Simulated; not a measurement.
`C=[CH][AlH][CH2][SiH3]` + NH₃ → `C=[CH][AlH][NH2]` + `C[SiH3]`  (ligand exchange at the Al–C bond)

Gas-phase electronic energies from the program, PBE0-D4/def2-TZVP geometries. CBS: MP2 limit from def2 TZ/QZ plus the TZ coupled-cluster correction, frozen cores. This one scheme is used for every species. Each species was taken in one conformer, which may not be the lowest.

`C=[CH][AlH][CH2][SiH3]`:

Cartesian coordinates in Å:
```
C -0.716 2.161 -0.608
C -0.245 2.043 0.637
Al 0.716 0.451 1.195
C 1.054 -0.954 -0.119
Si -0.414 -2.059 -0.432
H -1.270 3.032 -0.952
H -0.574 1.381 -1.354
H -0.444 2.876 1.311
H 1.205 0.267 2.696
H 1.882 -1.576 0.240
H 1.357 -0.517 -1.077
H -0.986 -2.549 0.855
H -0.078 -3.254 -1.256
H -1.487 -1.303 -1.136
```

NH₃:

```xyz
4

N     0.204   -0.035    0.191
H    -0.162   -0.921   -0.134
H    -0.576    0.489    0.567
H     0.534    0.467   -0.624
```

`C=[CH][AlH][NH2]`:

Z-matrix (Å, degrees):
```
C
C 1 1.335
H 1 1.089 2 122.9
H 1 1.088 2 122.2 3 180.0
Al 2 1.944 1 123.1 3 -179.9
H 2 1.091 1 116.0 3 -0.0
N 5 1.769 2 119.0 1 -1.3
H 5 1.585 2 123.5 1 178.7
H 7 1.007 5 126.3 2 -0.4
H 7 1.007 5 123.7 2 179.8
```

`C[SiH3]`:

Z-matrix (Å, degrees):
```
C
Si 1 1.871
H 1 1.092 2 110.8
H 1 1.092 2 110.8 3 -120.0
H 1 1.092 2 110.8 3 120.0
H 2 1.488 1 110.7 3 -179.9
H 2 1.488 1 110.7 3 -59.9
H 2 1.488 1 110.7 3 60.1
```

```
                 species  MP2/def2-TZVPP energy (Eh)
`C=[CH][AlH][CH2][SiH3]`                  -650.44527
                     NH₃                   -56.45581
      `C=[CH][AlH][NH2]`                  -376.29261
               `C[SiH3]`                  -330.63965
```

(1) Work out ΔE.

Largest T1 diagnostic among the species: 0.012.

Results:

(1) ΔE = (-376.29261) + (-330.63965) − (-650.44527) − (-56.45581) = -0.03118 Eh = -81.9 kJ/mol. CCSD(T)/CBS gives -81.1 kJ/mol.

In def2-TZVPP, CCSD(T) changes the Hartree–Fock value by +14.0 kJ/mol (the triples alone add +2.5 kJ/mol) and MP2 changes it by +14.1 kJ/mol. The D4 term adds +7.5 kJ/mol with B3LYP and +4.6 kJ/mol with PBE0; it sums over pairs of atoms, weighted by their polarisabilities, and B3LYP, whose exchange is more repulsive, gets the larger term.

B3LYP here is the variant with VWN-RPA as its local correlation; programs differ in this.

Wall-clock times of runs on species here (4 to 14 atoms): PBE0-D4/def2-TZVPP single point (4 runs), 0.46 to 3.7 s each; PBE0-D4/def2-TZVP vibrational analysis (3 runs), 7.5 s to 2.6 min each; PBE0-D4/def2-TZVP relaxation (4 runs), 2.4 to 83 s each; CCSD(T)/def2-TZVPP single point (4 runs), 1.6 s to 10 min each. They ran on 2 to 4 threads of various AMD EPYC and Arm Neoverse processors. The hosts were shared with other jobs. The program was a development build.
